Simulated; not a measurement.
Coupled-cluster diagnostics for closo-1,5-C2B3 (C₂H₅B₃).

Geometry of the singlet (PBE0-D4/def2-SVP):

```csv
atom,x (Å),y (Å),z (Å)
B1,1.019,-0.129,0.279
B2,-0.518,-0.783,-0.503
C3,0.327,0.424,-0.996
C4,-0.327,-0.424,0.996
B5,-0.502,0.912,0.224
H6,2.166,-0.275,0.593
H7,-1.100,-1.663,-1.069
H8,0.640,0.831,-1.952
H9,-0.640,-0.831,1.952
H10,-1.066,1.938,0.476
```

Correlated methods freeze 5 core orbitals.

Q: Estimate the CCSD(T) correlation energy, the shares of MP2 and (T), T1 and the reference's ⟨S²⟩ for: charge 0, singlet, own geometry in def2-TZVPP; and the rough time on 2 threads of Arm Neoverse N1 on a shared host.

A: 
| state | basis | correlation (eV) | MP2 share (%) | (T) share (%) | T1 | ⟨S²⟩ (pure) | wall time |
| --- | --- | --- | --- | --- | --- | --- | --- |
| charge 0, singlet, own geometry | def2-TZVPP | -18.849 | 90.9 | 4.8 | 0.014 | 0.00 (0.00) | 2.6 min |
Customary marks for T1 are 0.02 (closed shells), 0.045 (open shells) and about 0.05 (3d metals). T1 stays under 0.02 throughout.
